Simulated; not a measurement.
Md+, 100 electrons, occupied as [Rn] 5f13 7s1. All-electron calculation, Dirac Kohn-Sham, BLYP, spin-unpolarised, spherical densities, finite nucleus; open shells fill j = l - 1/2 first; Fermi nuclear charge, rms radius 5.89 fm (estimated from 0.836 A^(1/3) + 0.57 fm). Program: a radial shooting solver on a logarithmic mesh with Libxc functionals.

Spin-orbit splittings of the eigenvalues, e(l+1/2) - e(l-1/2), with zeta = 2 splitting/(2l+1) and mean radii in bohr:

| shell | occ. | splitting (eV) | zeta (eV) | <r> j=l-1/2 | <r> j=l+1/2 |
|---|---|---|---|---|---|
| 2p | 6 | 6160 | 4106 | 0.03877 | 0.05030 |
| 3p | 6 | 1454 | 969.0 | 0.1188 | 0.1394 |
| 3d | 10 | 277.1 | 110.8 | 0.1195 | 0.1254 |
| 4p | 6 | 396.3 | 264.2 | 0.2712 | 0.3103 |
| 4d | 10 | 69.95 | 27.98 | 0.3037 | 0.3148 |
| 4f | 14 | 19.55 | 5.585 | 0.2971 | 0.3024 |
| 5p | 6 | 103.6 | 69.08 | 0.5724 | 0.6546 |
| 5d | 10 | 15.26 | 6.104 | 0.7141 | 0.7422 |
| 5f | 13 | 2.141 | 0.6116 | 1.068 | 1.115 |
| 6p | 6 | 15.52 | 10.35 | 1.375 | 1.671 |

Cost: the calculation behind this took 0.22 s (wall time) on one thread (processor not recorded).
